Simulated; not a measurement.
The geometry has Oh symmetry (within 0.05 Å) and had no frequency check at the DFT level, so a distortion to lower symmetry isn't ruled out.

(HGeO1.5)8 cube (charge 0, multiplicity 1)

Computed with PBE0-D3(BJ)/def2-SVP // PBE-D3(BJ)/def2-SVP.

```yaml
HOMO: -8.73 eV
dipole_moment: 0.00 D
LUMO: -0.88 eV
HOMO–LUMO gap: 7.84 eV
vertical ionisation energy (Delta-SCF): 10.06 eV
total_energy: -17518.4089 Ha
```

```xyz
28

Ge     2.3924     0.0000     1.6917
Ge     0.0000     2.3924     1.6917
Ge    -2.3924     0.0000     1.6917
Ge     0.0000    -2.3924     1.6917
Ge     2.3924     0.0000    -1.6917
Ge     0.0000     2.3924    -1.6917
Ge    -2.3924     0.0000    -1.6917
Ge     0.0000    -2.3924    -1.6917
O      1.4641     1.4641     2.0705
O      1.4641    -1.4641     2.0705
O      2.9282     0.0000     0.0000
O     -1.4641     1.4641     2.0705
O      0.0000     2.9282     0.0000
O     -1.4641    -1.4641     2.0705
O     -2.9282     0.0000     0.0000
O      0.0000    -2.9282     0.0000
O      1.4641     1.4641    -2.0705
O      1.4641    -1.4641    -2.0705
O     -1.4641     1.4641    -2.0705
O     -1.4641    -1.4641    -2.0705
H      3.6444     0.0000     2.5770
H      0.0000     3.6444     2.5770
H     -3.6444     0.0000     2.5770
H      0.0000    -3.6444     2.5770
H      3.6444     0.0000    -2.5770
H      0.0000     3.6444    -2.5770
H     -3.6444     0.0000    -2.5770
H      0.0000    -3.6444    -2.5770
```
Charge 0, spin multiplicity 1.
